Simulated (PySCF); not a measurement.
Compound: C6H9F3OS.
SMILES with atom numbers: `[CH2:1]=[C:2]([C@@H:3]([CH3:4])[C:5]([F:6])([F:7])[F:8])[S@@:9]([CH3:10])=[O:11]` (hydrogens: H12, H13 on C1; H14 on C3; H15, H16, H17 on C4; H18, H19, H20 on C10)

Computed geometry: GFN2-xTB, gas phase.

List the bond lengths, angles and torsions at this level.

```json
{"bond": "C1=C2", "length (Å)": "1.319", "order": "double"}
{"bond": "C2–C3", "length (Å)": "1.498", "order": "single"}
{"bond": "C3–C4", "length (Å)": "1.530", "order": "single"}
{"bond": "C3–C5", "length (Å)": "1.524", "order": "single"}
{"bond": "C5–F6, C5–F7, C5–F8", "length (Å)": "1.342", "order": "single"}
{"bond": "C2–S9", "length (Å)": "1.846", "order": "single"}
{"bond": "S9–C10", "length (Å)": "1.853", "order": "single"}
{"bond": "S9=O11", "length (Å)": "1.462", "order": "double"}
{"bond": "C1–H12", "length (Å)": "1.078", "order": "single"}
{"bond": "C1–H13", "length (Å)": "1.077", "order": "single"}
{"bond": "C3–H14", "length (Å)": "1.101", "order": "single"}
{"bond": "C4–H15, C4–H16, C4–H17", "length (Å)": "1.087", "order": "single"}
{"bond": "C10–H18, C10–H19, C10–H20", "length (Å)": "1.084", "order": "single"}
```

Bonds in one row agree within 0.01 Å and their mean is given. Orders are formal, as drawn. A selection of angles:
```json
{"angle": "C1–C2–C3", "degrees": "127.1"}
{"angle": "C1–C2–S9", "degrees": "119.0"}
{"angle": "C3–C2–S9", "degrees": "113.8"}
{"angle": "C2–C3–C4", "degrees": "113.1"}
{"angle": "C2–C3–C5", "degrees": "110.2"}
{"angle": "C4–C3–C5", "degrees": "109.6"}
{"angle": "C3–C5–F6", "degrees": "112.6"}
{"angle": "C3–C5–F8", "degrees": "111.9"}
{"angle": "F6–C5–F7", "degrees": "106.2"}
{"angle": "F6–C5–F8", "degrees": "106.7"}
{"angle": "C2–S9–C10", "degrees": "93.8"}
{"angle": "C2–S9–O11", "degrees": "105.2"}
{"angle": "C10–S9–O11", "degrees": "105.4"}
```

Torsions: C1–C2–C3–C4 -65° (synclinal); C2–C3–C5–F6 50° (synclinal); C1–C2–S9–C10 81° (synclinal).

The 4 C–C bonds span 1.319 Å (C1=C2, drawn double) to 1.530 Å (C3–C4, drawn single), a spread of 0.211 Å. S9 (sulfinyl sulfur) is pyramidal (angles 105.4°, 105.2° and 93.8°, sum 304.4°, 0.75 Å off the plane of its three neighbours). Of the pairs four or more bonds apart, O11···H14 is among the closest relative to their van der Waals radii: 2.12 Å, 78 % of the sum of Bondi's values.

Point group: C1 (no symmetry element, even within 0.4 Å). Whether it is a minimum is left open (no frequencies). One conformer, not necessarily the lowest.

Run time: the PBE0/pcSseg-1 NMR shielding run behind this (20 atoms in its input) took 92 s on one thread (processor not recorded).
